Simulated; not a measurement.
**Nudged elastic band run: ClF4H4OSiTa**

Input:

```yaml
crystal:
  periodic: [false, false, false]
  atoms:
    - { symbol: Ta, position_ang: [0.071244, 0.030359, 0.208335] }
    - { symbol: Cl, position_ang: [2.359694, 0.588871, -0.03518] }
    - { symbol: F, position_ang: [0.205113, 0.271145, 2.069261] }
    - { symbol: F, position_ang: [0.000617, -0.492065, -1.597676] }
    - { symbol: F, position_ang: [-0.737515, 1.662565, -0.08646] }
    - { symbol: F, position_ang: [-1.44466, -1.049449, 0.516791] }
    - { symbol: O, position_ang: [0.926842, -1.995017, 0.580532] }
    - { symbol: Si, position_ang: [0.121165, -3.495452, 0.916431] }
    - { symbol: H, position_ang: [1.234406, -4.453117, 1.044166] }
    - { symbol: H, position_ang: [-0.610616, -3.3438, 2.176406] }
    - { symbol: H, position_ang: [-0.737802, -3.811953, -0.22718] }
    - { symbol: H, position_ang: [1.877313, -2.021687, 0.540476] }
basis:
  gaussian: { orbitals: def2-SVP }
hamiltonian:
  xc: hf
neb:
  order_check: false
  images: 7
  f_tol: 0.03
  max_iterations: 60
  final_atoms:
    - { symbol: Ta, position_ang: [-0.38389356, -0.25819054, 0.26064534] }
    - { symbol: Cl, position_ang: [2.66465263, -0.26031016, 0.62661586] }
    - { symbol: F, position_ang: [-0.14152803, 0.1822914, 2.06658517] }
    - { symbol: F, position_ang: [0.40581444, -0.61264809, -1.4160329] }
    - { symbol: F, position_ang: [-0.02369648, 1.55884194, -0.11700289] }
    - { symbol: F, position_ang: [-2.20130194, -0.17885107, -0.03725712] }
    - { symbol: O, position_ang: [-0.25443651, -2.08974663, 0.6886268] }
    - { symbol: Si, position_ang: [0.01641312, -3.68575754, 1.08207607] }
    - { symbol: H, position_ang: [1.37747936, -4.05609929, 0.64545221] }
    - { symbol: H, position_ang: [-0.10796435, -3.84679356, 2.54333928] }
    - { symbol: H, position_ang: [-0.9848829, -4.51871928, 0.38904112] }
    - { symbol: H, position_ang: [2.89914523, -0.34361716, -0.62618695] }
  initial_path:
    images:
      - { positions_ang: [[0.071244, 0.030359, 0.208335], [2.359694, 0.588871, -0.03518], [0.205113, 0.271145, 2.069261], [0.000617, -0.492065, -1.597676], [-0.737515, 1.662565, -0.08646], [-1.44466, -1.049449, 0.516791], [0.926842, -1.995017, 0.580532], [0.121165, -3.495452, 0.916431], [1.234406, -4.453117, 1.044166], [-0.610616, -3.3438, 2.176406], [-0.737802, -3.811953, -0.22718], [1.877313, -2.021687, 0.540476]] }
      - { positions_ang: [[0.05470736, 0.01898373, 0.14491041], [2.47589443, 0.44073211, -0.02344701], [0.1452881, 0.2123683, 2.02283523], [0.01155812, -0.38562934, -1.69182816], [-0.79453274, 1.65985765, -0.0921849], [-1.32194683, -1.20955206, 0.38247907], [0.874917, -1.9572394, 0.73311331], [0.10562868, -3.46809424, 0.96216423], [1.16249203, -4.40261855, 0.86508525], [-0.48285408, -3.49006999, 2.24362548], [-0.86449535, -3.68898737, -0.05910601], [1.89914428, -1.83935084, 0.61825511]] }
      - { positions_ang: [[0.03817072, 0.00760846, 0.08148582], [2.59209485, 0.29259321, -0.01171402], [0.0854632, 0.15359161, 1.97640946], [0.02249925, -0.27919368, -1.78598033], [-0.85155048, 1.6571503, -0.09790979], [-1.19923366, -1.36965512, 0.24816714], [0.82299199, -1.91946181, 0.88569462], [0.09009236, -3.44073648, 1.00789746], [1.09057807, -4.3521201, 0.68600449], [-0.35509216, -3.63633998, 2.31084495], [-0.9911887, -3.56602174, 0.10896798], [1.92097556, -1.65701467, 0.69603422]] }
      - { positions_ang: [[0.02163408, -0.00376681, 0.01806122], [2.70829528, 0.14445432, 1.897e-05], [0.0256383, 0.09481491, 1.92998369], [0.03344037, -0.17275803, -1.88013249], [-0.90856822, 1.65444295, -0.10363469], [-1.0765205, -1.52975818, 0.1138552], [0.77106699, -1.88168421, 1.03827593], [0.07455604, -3.41337872, 1.05363069], [1.0186641, -4.30162164, 0.50692374], [-0.22733024, -3.78260997, 2.37806443], [-1.11788205, -3.44305612, 0.27704197], [1.94280685, -1.47467851, 0.77381334]] }
      - { positions_ang: [[0.00509744, -0.01514208, -0.04536337], [2.82449571, -0.00368457, 0.01175196], [-0.0341866, 0.03603821, 1.88355792], [0.04438149, -0.06632237, -1.97428466], [-0.96558596, 1.6517356, -0.10935958], [-0.95380733, -1.68986123, -0.02045673], [0.71914198, -1.84390662, 1.19085724], [0.05901972, -3.38602096, 1.09936392], [0.94675014, -4.25112319, 0.32784298], [-0.09956832, -3.92887996, 2.4452839], [-1.24457539, -3.32009049, 0.44511596], [1.96463813, -1.29234234, 0.85159245]] }
      - { positions_ang: [[-0.09215031, -0.07590419, 0.03113881], [2.78453494, -0.06784097, 0.16546793], [-0.06102196, 0.07260151, 1.92931473], [0.13473973, -0.2029038, -1.83472172], [-0.73011359, 1.62851218, -0.11127041], [-1.26568098, -1.31210869, -0.02465683], [0.47574736, -1.90536662, 1.06529963], [0.04836807, -3.4609551, 1.09504196], [1.05443244, -4.20236722, 0.40724529], [-0.10166733, -3.90835836, 2.46979775], [-1.17965227, -3.61974769, 0.43109725], [2.1982649, -1.05516105, 0.4821476]] }
      - { positions_ang: [[-0.18939806, -0.13666631, 0.10764099], [2.74457417, -0.13199737, 0.31918391], [-0.08785732, 0.10916481, 1.97507155], [0.22509796, -0.33948523, -1.69515878], [-0.49464122, 1.60528877, -0.11318124], [-1.57755463, -0.93435615, -0.02885692], [0.23235273, -1.96682663, 0.93974202], [0.03771642, -3.53588925, 1.09072], [1.16211475, -4.15361124, 0.4866476], [-0.10376633, -3.88783676, 2.49431159], [-1.11472915, -3.91940489, 0.41707854], [2.43189168, -0.81797975, 0.11270275]] }
      - { positions_ang: [[-0.28664581, -0.19742843, 0.18414317], [2.7046134, -0.19615376, 0.47289988], [-0.11469267, 0.1457281, 2.02082836], [0.3154562, -0.47606666, -1.55559584], [-0.25916885, 1.58206536, -0.11509206], [-1.88942828, -0.55660361, -0.03305702], [-0.01104189, -2.02828663, 0.81418441], [0.02706477, -3.6108234, 1.08639804], [1.26979705, -4.10485526, 0.56604991], [-0.10586534, -3.86731516, 2.51882544], [-1.04980603, -4.21906208, 0.40305983], [2.66551846, -0.58079846, -0.2567421]] }
      - { positions_ang: [[-0.38389356, -0.25819054, 0.26064534], [2.66465263, -0.26031016, 0.62661586], [-0.14152803, 0.1822914, 2.06658517], [0.40581444, -0.61264809, -1.4160329], [-0.02369648, 1.55884194, -0.11700289], [-2.20130194, -0.17885107, -0.03725712], [-0.25443651, -2.08974663, 0.6886268], [0.01641312, -3.68575754, 1.08207607], [1.37747936, -4.05609929, 0.64545221], [-0.10796435, -3.84679356, 2.54333928], [-0.9848829, -4.51871928, 0.38904112], [2.89914523, -0.34361716, -0.62618695]] }
```

Run as:

```bash
$ dft run input.yaml --threads 4 --pin off --max-ram 5120MiB --backend cpu --events-out ev --progress --plain --runs-dir out
```

Output, in part (warnings, iteration lines, the closing report on the highest movable image, with atoms numbered from 0):

```
NEB end point (image 0): max|allowed force component| = 5.976e-3 eV/Å (the criterion of neb.relax_end_points is 1.000e-2)
NEB end point (image 8): max|allowed force component| = 2.867e-2 eV/Å (the criterion of neb.relax_end_points is 1.000e-2)
NEB iter   1: max|band force component| = 6.947e1 eV/Å  barrier→ = 16.5698 eV  barrier← = 16.0123 eV  Δτ_max = 0.2000 Å  (371 SCF iters)
NEB iter   2: max|band force component| = 1.311e1 eV/Å  barrier→ = 4.3469 eV  barrier← = 3.7894 eV  Δτ_max = 0.2000 Å  (292 SCF iters)
NEB iter   3: max|band force component| = 9.182e0 eV/Å  barrier→ = 2.2491 eV  barrier← = 1.6916 eV  Δτ_max = 0.2000 Å  (283 SCF iters)
NEB iter   4: max|band force component| = 4.211e0 eV/Å  barrier→ = 1.8467 eV  barrier← = 1.2892 eV  Δτ_max = 0.2000 Å  (276 SCF iters)
NEB iter   5: max|band force component| = 2.148e0 eV/Å  barrier→ = 1.8574 eV  barrier← = 1.3000 eV  Δτ_max = 0.1990 Å  (281 SCF iters)
NEB iter   6: max|band force component| = 1.583e0 eV/Å  barrier→ = 2.2026 eV  barrier← = 1.6451 eV  Δτ_max = 0.2000 Å  (280 SCF iters)
NEB iter   7: max|band force component| = 2.122e0 eV/Å  barrier→ = 1.7753 eV  barrier← = 1.2178 eV  Δτ_max = 0.1021 Å  (278 SCF iters)
NEB iter   8: max|band force component| = 1.409e0 eV/Å  barrier→ = 1.4081 eV  barrier← = 0.8506 eV  Δτ_max = 0.0506 Å  (271 SCF iters)
NEB iter   9: max|band force component| = 9.175e-1 eV/Å  barrier→ = 1.2920 eV  barrier← = 0.7345 eV  Δτ_max = 0.0980 Å  (272 SCF iters)
NEB iter  10: max|band force component| = 5.429e-1 eV/Å  barrier→ = 1.1289 eV  barrier← = 0.5714 eV  Δτ_max = 0.1020 Å  (272 SCF iters)
NEB iter  11: max|band force component| = 5.366e-1 eV/Å  barrier→ = 1.0435 eV  barrier← = 0.4861 eV  CI = image 4  Δτ_max = 0.0998 Å  (273 SCF iters)
NEB iter  12: max|band force component| = 7.164e-1 eV/Å  barrier→ = 1.1001 eV  barrier← = 0.5427 eV  CI = image 4  Δτ_max = 0.1006 Å  (275 SCF iters)
NEB iter  13: max|band force component| = 7.782e-1 eV/Å  barrier→ = 1.2267 eV  barrier← = 0.6693 eV  CI = image 4  Δτ_max = 0.1815 Å  (276 SCF iters)
NEB iter  14: max|band force component| = 8.557e-1 eV/Å  barrier→ = 1.4146 eV  barrier← = 0.8571 eV  CI = image 4  Δτ_max = 0.2000 Å  (278 SCF iters)
NEB iter  15: max|band force component| = 9.393e-1 eV/Å  barrier→ = 1.4882 eV  barrier← = 0.9308 eV  CI = image 4  Δτ_max = 0.0995 Å  (276 SCF iters)
NEB iter  16: max|band force component| = 3.777e-1 eV/Å  barrier→ = 1.4342 eV  barrier← = 0.8768 eV  CI = image 4  Δτ_max = 0.2000 Å  (274 SCF iters)
NEB iter  17: max|band force component| = 7.482e-1 eV/Å  barrier→ = 1.4172 eV  barrier← = 0.8597 eV  CI = image 4  Δτ_max = 0.1034 Å  (283 SCF iters)
NEB iter  18: max|band force component| = 2.184e-1 eV/Å  barrier→ = 1.3953 eV  barrier← = 0.8378 eV  CI = image 4  Δτ_max = 0.2000 Å  (273 SCF iters)
NEB iter  19: max|band force component| = 7.426e-1 eV/Å  barrier→ = 1.3822 eV  barrier← = 0.8248 eV  CI = image 4  Δτ_max = 0.1003 Å  (281 SCF iters)
NEB iter  20: max|band force component| = 2.205e-1 eV/Å  barrier→ = 1.3769 eV  barrier← = 0.8194 eV  CI = image 4  Δτ_max = 0.2000 Å  (275 SCF iters)
NEB iter  21: max|band force component| = 6.745e-1 eV/Å  barrier→ = 1.3753 eV  barrier← = 0.8179 eV  CI = image 4  Δτ_max = 0.1009 Å  (280 SCF iters)
NEB iter  22: max|band force component| = 3.568e-1 eV/Å  barrier→ = 1.3750 eV  barrier← = 0.8175 eV  CI = image 4  Δτ_max = 0.1000 Å  (277 SCF iters)
NEB iter  23: max|band force component| = 2.406e-1 eV/Å  barrier→ = 1.3748 eV  barrier← = 0.8173 eV  CI = image 4  Δτ_max = 0.1012 Å  (275 SCF iters)
NEB iter  24: max|band force component| = 1.641e-1 eV/Å  barrier→ = 1.3747 eV  barrier← = 0.8172 eV  CI = image 4  Δτ_max = 0.0849 Å  (279 SCF iters)
NEB iter  25: max|band force component| = 1.254e-1 eV/Å  barrier→ = 1.3746 eV  barrier← = 0.8171 eV  CI = image 4  Δτ_max = 0.0759 Å  (276 SCF iters)
NEB iter  26: max|band force component| = 5.627e-2 eV/Å  barrier→ = 1.3745 eV  barrier← = 0.8170 eV  CI = image 4  Δτ_max = 0.0652 Å  (279 SCF iters)
NEB iter  27: max|band force component| = 4.994e-2 eV/Å  barrier→ = 1.3744 eV  barrier← = 0.8170 eV  CI = image 4  Δτ_max = 0.0506 Å  (279 SCF iters)
NEB iter  28: max|band force component| = 6.866e-2 eV/Å  barrier→ = 1.3744 eV  barrier← = 0.8169 eV  CI = image 4  Δτ_max = 0.0255 Å  (281 SCF iters)
NEB iter  29: max|band force component| = 3.638e-2 eV/Å  barrier→ = 1.3743 eV  barrier← = 0.8169 eV  CI = image 4  Δτ_max = 0.0254 Å  (280 SCF iters)
NEB iter  30: max|band force component| = 1.066e-1 eV/Å  barrier→ = 1.3743 eV  barrier← = 0.8168 eV  CI = image 4  Δτ_max = 0.0127 Å  (280 SCF iters)
NEB iter  31: max|band force component| = 4.244e-2 eV/Å  barrier→ = 1.3742 eV  barrier← = 0.8168 eV  CI = image 4  Δτ_max = 0.0255 Å  (280 SCF iters)
NEB iter  32: max|band force component| = 8.169e-2 eV/Å  barrier→ = 1.3742 eV  barrier← = 0.8167 eV  CI = image 4  Δτ_max = 0.0127 Å  (277 SCF iters)
NEB iter  33: max|band force component| = 7.473e-2 eV/Å  barrier→ = 1.3742 eV  barrier← = 0.8167 eV  CI = image 4  Δτ_max = 0.0127 Å  (280 SCF iters)
NEB iter  34: max|band force component| = 5.689e-2 eV/Å  barrier→ = 1.3741 eV  barrier← = 0.8167 eV  CI = image 4  Δτ_max = 0.0127 Å  (283 SCF iters)
NEB iter  35: max|band force component| = 3.756e-2 eV/Å  barrier→ = 1.3741 eV  barrier← = 0.8166 eV  CI = image 4  Δτ_max = 0.0127 Å  (282 SCF iters)
NEB iter  36: max|band force component| = 2.461e-2 eV/Å  barrier→ = 1.3741 eV  barrier← = 0.8166 eV  CI = image 4  Δτ_max = 0.0000 Å  (745 SCF iters)
Total energy: -34816.55666962 eV, -1279.4848580988 hartree
Atom 0 at    -0.187518    -0.127587     0.098407 Å, force     0.000269    -0.000260    -0.000892 eV/Å
Atom 1 at     2.463052    -0.050352     0.530472 Å, force    -0.000308     0.000268     0.000746 eV/Å
Atom 2 at    -0.403543     0.297143     1.914930 Å, force    -0.000129     0.000105    -0.000111 eV/Å
Atom 3 at     0.204448    -0.595157    -1.678051 Å, force     0.000212     0.000070     0.000021 eV/Å
Atom 4 at    -0.114835     1.674392    -0.337254 Å, force     0.000001     0.000065    -0.000081 eV/Å
Atom 5 at    -1.962868    -0.589336    -0.086857 Å, force    -0.000053    -0.000135    -0.000166 eV/Å
Atom 6 at     0.577813    -1.910272     0.669287 Å, force     0.000293    -0.000208     0.000046 eV/Å
Atom 7 at     0.288646    -3.545933     1.001297 Å, force    -0.000010    -0.000039    -0.000446 eV/Å
Atom 8 at     1.236094    -4.338472     0.198423 Å, force    -0.000833    -0.000259    -0.000654 eV/Å
Atom 9 at     0.513903    -3.766831     2.440150 Å, force     0.001059    -0.000077    -0.000086 eV/Å
Atom 10 at    -1.106647    -3.833104     0.627521 Å, force    -0.000325     0.000296     0.000962 eV/Å
Atom 11 at     1.757256    -1.324093     0.727578 Å, force    -0.000177     0.000177     0.000663 eV/Å
Dipole moment:     0.102436    -0.817384     0.214002 e Å
```

The forces met the threshold. A vibrational analysis at the climbing image gives one clearly imaginary mode, 1346i cm⁻¹: a first-order saddle point. The orbitals stay closed-shell, which can raise the energy where a bond breaks towards radicals; this wasn't checked here.

Final band (atoms are numbered from 1 in the order of the input):

```
image  path coordinate (Å)  energy (kJ/mol)  O7–H12 (Å)  Cl2–H12 (Å)
    0                 0.00              0.0        0.95         2.72
    1                 0.80              2.7        0.95         2.66
    2                 1.60              6.0        0.95         2.59
    3                 2.39             19.3        0.96         2.26
    4                 3.19            132.6        1.32         1.47
    5                 4.14             70.1        2.39         1.28
    6                 5.08             61.1        3.14         1.28
    7                 6.03             54.5        3.65         1.28
    8                 6.98             53.8        3.84         1.28
```

Time of the run: 15 min on 4 threads of Intel(R) Xeon(R) Platinum 8259CL CPU @ 2.50GHz (Skylake/Cascade Lake), on a shared host, peak memory 0.54 GiB.
